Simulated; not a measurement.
C20H28B was relaxed with PBE-D4 (def2-SVP) in these states: charge +1 singlet, neutral doublet. The geometries follow in no particular order.

Single mean-field runs in def2-SVP are fitted with def2-universal-jkfit.

A:

```xyz
49

B    -0.399   -2.519   -2.307
C     2.007   -2.645    0.879
C    -2.513   -1.245   -1.380
C    -0.789    0.083   -2.621
C     0.461   -0.182   -0.393
C     0.228    2.130   -1.602
C    -1.622    0.920   -0.348
C     1.720    1.988    0.348
C    -0.624   -1.085    0.368
C     0.552   -1.526    2.640
C    -0.059    0.768    1.698
C     2.300   -0.178    1.431
C    -0.570    2.998    0.626
C    -1.384   -1.315   -2.416
C     1.922   -1.587    1.930
C    -1.996   -0.550   -0.110
C    -0.402    0.766   -1.290
C     1.162    0.616    0.756
C     0.642    2.847   -0.315
C    -1.146    1.612    0.966
C    -0.480   -0.702    1.860
H    -0.784   -3.588   -1.860
H     0.708   -2.469   -2.818
H     2.745   -2.569    0.065
H     1.506   -3.615    1.025
H    -2.879   -2.262   -1.128
H    -3.384   -0.674   -1.773
H     0.112    0.033   -3.270
H    -1.519    0.747   -3.138
H     1.187   -0.773   -0.988
H     1.112    1.999   -2.265
H    -0.509    2.735   -2.175
H    -2.442    1.513   -0.810
H     2.582    1.858   -0.343
H     2.120    2.490    1.257
H    -0.498   -2.173    0.192
H     0.167   -2.555    2.806
H     0.678   -1.072    3.647
H     0.208    1.255    2.662
H     3.160   -0.244    0.730
H     2.653    0.426    2.295
H    -1.349    3.627    0.144
H    -0.264    3.523    1.557
H    -1.812   -1.672   -3.402
H     2.678   -1.860    2.714
H    -2.757   -0.653    0.692
H     1.053    3.850   -0.557
H    -2.022    1.721    1.643
H    -1.459   -0.790    2.378
```

B:

```xyz
49

B    -2.567   -1.234   -1.828
C     0.283    0.587   -3.129
C    -1.456   -2.737    0.029
C    -2.541   -0.591    0.741
C    -0.396    0.385   -0.287
C    -1.266    1.125    2.062
C    -0.143   -1.099    1.509
C     0.609    2.383    1.074
C     0.270   -1.000   -0.790
C     2.394   -0.167   -1.986
C     1.824    0.215    0.485
C     1.307    2.003   -1.292
C     1.084    0.658    2.856
C    -2.509   -1.683   -0.337
C     1.461    0.966   -2.402
C    -0.113   -2.048    0.297
C    -1.142   -0.015    1.040
C     0.824    1.294    0.010
C     0.100    1.738    2.369
C     1.238   -0.437    1.783
C     1.786   -0.767   -0.693
H    -2.224   -1.996   -2.718
H    -3.046   -0.154   -2.138
H    -0.579    1.269   -3.222
H     0.278   -0.309   -3.775
H    -1.336   -3.481   -0.785
H    -1.752   -3.306    0.937
H    -3.212    0.241    0.439
H    -2.949   -0.995    1.693
H    -1.114    0.846   -1.001
H    -1.962    1.904    1.683
H    -1.731    0.713    2.982
H    -0.499   -1.619    2.425
H    -0.120    3.140    0.713
H     1.570    2.915    1.240
H    -0.059   -1.352   -1.799
H     2.468   -0.948   -2.770
H     3.414    0.221   -1.796
H     2.836    0.623    0.689
H     0.577    2.791   -1.570
H     2.281    2.498   -1.105
H     0.718    0.208    3.802
H     2.071    1.111    3.083
H    -3.526   -2.179   -0.378
H     1.901    1.503   -3.319
H     0.682   -2.814    0.390
H    -0.004    2.526    3.144
H     1.946   -1.218    2.131
H     2.323   -1.715   -0.487
```

Q: Judge from the bond lengths which geometry belongs to which state (an estimate).

A: A is the neutral doublet (C2–C15 1.493 Å, C15–H45 1.123 Å, C10–C15 1.544 Å); B is the charge +1 singlet (C2–C15 1.435 Å, C15–H45 1.150 Å, C10–C15 1.526 Å).

Cost: of two timed runs behind this (PBE-D4/def2-SVP relaxation; inputs of 49 atoms), the shorter needed 34 s of wall time and the longer 72 s, on one NVIDIA H100 GPU, with 2 threads of AMD EPYC 7R13. Launch command: `dft run in.yaml --threads 2 --pin off --events-out ev --progress --plain --max-ram 32768MiB --backend cuda --devices 0, --max-vram 18GiB`. The hosts and some GPUs were shared with other jobs. The program was a development build.
